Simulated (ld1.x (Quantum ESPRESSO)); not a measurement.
Values are calculated unless marked as measured or tabulated.
**Pseudopotentials across the periodic table**

Generated with ld1.x 7.5 (TM, RRKJ, ultrasoft, PAW), atompaw 4.2 or ONCVPSP 4.0.1. The cutoff is in Ry: for ld1.x and atompaw files where the sum of valence levels is converged to 10 mRy in a Bessel basis, for ONCV files where the hardest occupied wave has 1 mHa per electron of residual kinetic energy. The error is the largest all-electron minus pseudo excitation energy over each file’s own four to seven test configurations (ionisations up to +4, promotions, holes and added fractions of an electron), all of which were solved. The labels leave out finer settings (local radius, basis sizes, second energies), which also bear on the numbers. Spin-polarised tests are not counted. The rows are a selection from randomly drawn settings: files with unsolved tests, undetermined cutoffs or missed reference levels are left out.

```csv
element,potential,cutoff (Ry),largest error (meV),bound ghosts
Si,"ultrasoft, PBE, scalar-relativistic, rc 0.90/0.80/0.80 (spd), local smoothed, core correction yes, reference 2s2 2p6 3s2 3p0",140,+30,none
At,"TM, PBE, scalar-relativistic, rc 1.75/2.25/1.85 (spd), local s, core correction yes, reference 5d10 6s2 6p5",60,-251,none
```

Question: Fill in the row for B: TM semilocal, PBE, scalar-relativistic, rc 1.40/3.25/3.35 (spd), local p, core correction yes, reference 2s2 2p1.

Answer: cutoff 21 Ry, largest error +348 meV, bound ghosts: none.

Question: Fill in the row for Zr: TM, PBE, scalar-relativistic, rc 2.70/4.20/1.80 (spd), local s, core correction yes, reference 4d2 5s2 5p0.

Answer: cutoff 30 Ry, largest error -304 meV, bound ghosts: none.

Question: Fill in the row for Ni: TM semilocal, Wu–Cohen, scalar-relativistic, rc 1.70/2.70/1.10/2.95 (spdf), local d, core correction yes, reference 3d9 4s1 4p0.

Answer: cutoff 180 Ry, largest error -1859 meV, bound ghosts: none.

Timing: 5 timed runs behind this took 1.4 to 2.7 s of wall time each (median 1.5 s), on one thread (processor not recorded).
